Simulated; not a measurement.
Results of a calculation; reference values are marked as such.
All-electron atom: Rg+ in [Hg] 5f14 6p5 6d10 7s1 (not the ground configuration). Level of theory: scalar-relativistic Kohn-Sham, PBE, spin-unpolarised, spherical densities, finite nucleus; Fermi nuclear charge, rms radius 6.05 fm (estimated from 0.836 A^(1/3) + 0.57 fm) (a radial shooting solver on a logarithmic mesh with Libxc functionals).

Radial electron density D(r) = 4 pi r^2 rho(r):

r (bohr)  D(r) (e/bohr)
0.002112          121.6
0.002458          134.4
0.002885          147.2
0.003358          158.0
0.00391           166.6
0.004588          172.6
0.005341          174.7
0.006218          173.0
0.007297          167.5
0.008495          160.0
0.00989           152.2
0.01161           146.7
0.01351           147.1
0.01573           155.3
0.01846           172.7
0.02149           194.8
0.02502           216.4
0.02936           230.5
0.03417           230.0
0.03978           216.0
0.04669           195.4
0.05435           183.7
0.06327           189.3
0.07366           209.7
0.08644           229.0
0.1006            226.0
0.1172            199.1
0.1375            166.4
0.16              156.5
0.1863            169.1
0.2187            179.4
0.2545            161.0
0.2963            120.3
0.3477            83.23
0.4048            71.46
0.4713            73.80
0.5531            71.96
0.6439            60.08
0.7496            44.74
0.8796            32.02
1.024             24.26
1.192             18.85
1.399             14.13
1.629             10.21
1.896             6.935
2.207             4.360
2.59              2.401
3.015             1.197
3.51             0.5130
4.119            0.1738
4.796           0.04983
5.583           0.01100
6.552          0.001613
7.627         0.0001819

D(r) has 5 maxima, at r = 0.00538, 0.0315, 0.0914, 0.215, 0.498 bohr, and minima at 0.0125, 0.0561, 0.156, 0.411 bohr, inside which lie 1.78, 10.53, 30.22, 62.72 electrons.

The run behind this took 0.25 s on one thread of Arm Neoverse N1. The host was shared, so the time is rough.
